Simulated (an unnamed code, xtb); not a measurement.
One start relaxed at several levels (xtb for GFN2-xTB, else the unnamed code in def2-TZVP; the unnamed code runs restricted): Cl2H2O2Si2, drawn as O=[Si](O)[SiH](Cl)Cl.

```xyz
8

Si    -0.2279    -0.8170     0.8058
Cl     1.1323    -1.3216     2.3153
Cl    -1.8657     0.1814     1.6450
Si     0.7715     0.5182    -0.6790
O     -0.1990     1.5684    -1.6646
O      2.2706     0.2552    -1.0682
H     -0.6904    -2.0392     0.1317
H     -1.1915     1.6544    -1.4862
```
Charge 0, spin multiplicity 1.

Bonds are judged by distance (1.2 times the sum of covalent radii, 1.32 for bridging hydrogen, 1.5 where pieces are held stiffly; atoms across a flat four-ring of two O, N, S or halogen bridges, and doubly bridged s-block atoms, are not joined).

```csv
level,first stationary point,lowering from it (kcal/mol),final structure,point group,Cl–Si bonds (Å),O–Si bonds (Å),Si–Si bonds (Å),lowest mode (cm⁻¹),"rough cost (core-s, shared machine)"
GFN2-xTB,minimum,0.0,same bonds,C1,2.017 to 2.048,1.504 to 1.609,2.295,22,-
PBE,minimum,0.0,same bonds,C1,2.057 to 2.075,1.532 to 1.641,2.360,25,200
B3LYP (VWN5),minimum,0.0,same bonds,C1,(withheld),(withheld),(withheld),24,400
```

Problem. Estimate the withheld B3LYP (VWN5) entries.

Solution. 
- B3LYP (VWN5), Cl–Si bonds (Å): 2.055 to 2.071
- B3LYP (VWN5), O–Si bonds (Å): 1.516 to 1.624
- B3LYP (VWN5), Si–Si bonds (Å): 2.356

GFN2-xTB: Another start of this set ends 39.1 kcal/mol lower at this level (Cl[Si@H]1O[Si@H](Cl)O1; C2h).
PBE: Another start of this set ends 60.1 kcal/mol lower at this level (Cl[Si@H]1O[Si@H](Cl)O1; C2h).
B3LYP (VWN5): Another start of this set ends 65.8 kcal/mol lower at this level (Cl[Si@H]1O[Si@H](Cl)O1; C2h).
